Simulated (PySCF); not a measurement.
## Complete the spectrum of C6HF5

Compound: C6HF5.
SMILES: `Fc1cc(F)c(F)c(F)c1F`

The calculation used TDDFT CAM-B3LYP/def2-SVPD, vertical, gas phase, core orbitals frozen in the response in PySCF 2.14.0, density-fitted response routines. Isolated species at its GFN2-xTB geometry, gas phase.

Lowest singlets, with some entries withheld (?).

```tsv
state	E (eV)	f	main configurations (H = HOMO, L = LUMO)
S1	5.40	?	H→L (67%), H-1→L+1 (32%)
S2	5.99	?	H→L+2 (94%)
S3	6.24	?	H-1→L (51%), H→L+1 (48%)
S4	6.29	?	H-1→L+2 (93%)
S5	7.16	?	H→L+1 (50%), H-1→L (47%)
S6	7.19	?	H-1→L+1 (66%), H→L (31%)
S7	7.50	?	H→L+3 (84%)
S8	7.86	?	H→L+4 (78%), H→L+7 (10%)
```

Supply the missing values.

- S1: f = 0.013
- S2: f = 0.0000
- S3: f = 0.0000
- S4: f = 0.0016
- S5: f = 0.603
- S6: f = 0.582
- S7: f = 0.014
- S8: f = 0.0000

How far apart are S6 and S7, in eV and cm⁻¹?

7.495 − 7.187 = 0.308 eV, or about 2480 cm⁻¹.

What is the mean static polarisability from the same response equations?

69.8 au (10.34 Å³), with principal values 41.4, 82.9 and 85.1 au.

Which level carries the most intensity, and what share of the listed sum of f?

S5, with f = 0.603 of 1.214, 50%.

Time: 44 s of wall time. Hardware: an x86-64 server with one thread, on a shared host.
